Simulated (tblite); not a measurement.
Parent: `[CH:1]#[C:2][P@:3](=[O:4])([OH:5])[CH2:6][CH3:7]` with C2–P3–O5–H 114°, C2–P3–C6–C7 55°, C4H7O2P.

Computed geometry: GFN2-xTB, gas phase. One conformer each, not checked by frequencies here.

| coordinate of the parent | value |
| --- | --- |
| C1≡C2 | 1.200 Å |
| C2–P3 | 1.781 Å |
| P3=O4 | 1.466 Å |
| P3–O5 | 1.612 Å |
| P3–C6 | 1.828 Å |
| C6–C7 | 1.519 Å |
| C1–C2–P3 | 176.3° |
| C2–P3–O4 | 114.7° |
| C2–P3–O5 | 103.6° |
| C2–P3–C6 | 104.3° |
| O4–P3–O5 | 111.5° |
| O4–P3–C6 | 117.3° |
| O5–P3–C6 | 103.8° |
| P3–C6–C7 | 111.8° |

**Question.** How does the shared frame change in `[CH:1]#[C:2][P@@:3](=[O:4])([OH:5])[CH2:6][C:7]([F:8])([F:9])[F:10]` with C2–P3–O5–H -139°, C2–P3–C6–C7 172°, C4H4F3O2P? Atoms pair as C1 = C1, C2 = C2, P3 = P3, O4 = O4, O5 = O5, C6 = C6, C7 = C7 (parent first).

**Answer.** 
```json
{"parent": "C1≡C2", "relative": "C1≡C2", "value in the relative": "1.200 Å", "change": "0.000"}
{"parent": "C2–P3", "relative": "C2–P3", "value in the relative": "1.773 Å", "change": "-0.008"}
{"parent": "P3=O4", "relative": "P3=O4", "value in the relative": "1.459 Å", "change": "-0.007"}
{"parent": "P3–O5", "relative": "P3–O5", "value in the relative": "1.597 Å", "change": "-0.015"}
{"parent": "P3–C6", "relative": "P3–C6", "value in the relative": "1.853 Å", "change": "+0.025"}
{"parent": "C6–C7", "relative": "C6–C7", "value in the relative": "1.503 Å", "change": "-0.016"}
{"parent": "C1–C2–P3", "relative": "C1–C2–P3", "value in the relative": "176.0°", "change": "-0.3"}
{"parent": "C2–P3–O4", "relative": "C2–P3–O4", "value in the relative": "116.9°", "change": "+2.2"}
{"parent": "C2–P3–O5", "relative": "C2–P3–O5", "value in the relative": "102.9°", "change": "-0.7"}
{"parent": "C2–P3–C6", "relative": "C2–P3–C6", "value in the relative": "101.2°", "change": "-3.1"}
{"parent": "O4–P3–O5", "relative": "O4–P3–O5", "value in the relative": "113.9°", "change": "+2.4"}
{"parent": "O4–P3–C6", "relative": "O4–P3–C6", "value in the relative": "116.0°", "change": "-1.3"}
{"parent": "O5–P3–C6", "relative": "O5–P3–C6", "value in the relative": "104.0°", "change": "+0.2"}
{"parent": "P3–C6–C7", "relative": "P3–C6–C7", "value in the relative": "106.4°", "change": "-5.4"}
```

Of the parent's bonds, P3–C6 changes most (+0.025 Å). Bonds of the relative outside the shared frame: C7–F8 1.345, C7–F9 1.345, C7–F10 1.331 Å. Point group C1 → C1.

**Question.** How does the shared frame change in `[CH:1]#[C:2][CH2:3][P@@:4](=[O:5])([OH:6])[C:7]#[CH:8]` with C2–C3–P4–O5 -173°, C3–P4–O6–H 51°, C5H5O2P? Atoms pair as C1 = C8, C2 = C7, P3 = P4, O4 = O5, O5 = O6, C6 = C3, C7 = C2 (parent first).

**Answer.** 
```
  parent  relative  value in the relative  change
   C1≡C2     C8≡C7                1.200 Å   0.000
   C2–P3     C7–P4                1.782 Å  +0.001
   P3=O4     P4=O5                1.456 Å  -0.010
   P3–O5     P4–O6                1.601 Å  -0.011
   P3–C6     P4–C3                1.848 Å  +0.020
   C6–C7     C3–C2                1.439 Å  -0.080
C1–C2–P3  C8–C7–P4                 175.8°    -0.5
C2–P3–O4  C7–P4–O5                 115.7°    +1.0
C2–P3–O5  C7–P4–O6                 104.3°    +0.7
C2–P3–C6  C7–P4–C3                 103.4°    -0.9
O4–P3–O5  O5–P4–O6                 111.3°    -0.2
O4–P3–C6  O5–P4–C3                 115.8°    -1.5
O5–P3–C6  O6–P4–C3                 105.2°    +1.4
P3–C6–C7  P4–C3–C2                 109.8°    -2.0
```

Of the parent's bonds, C6–C7 changes most (-0.080 Å). Bonds of the relative outside the shared frame: C1≡C2 1.197 Å. Point group C1 → C1.

Timing: one of the runs behind this, the GFN2-xTB geometry optimisation (14 atoms in its input), needed 0.75 s of wall time on one thread of Arm Neoverse V1, with a peak memory of 0.18 GiB. The host was shared, so the time is rough.
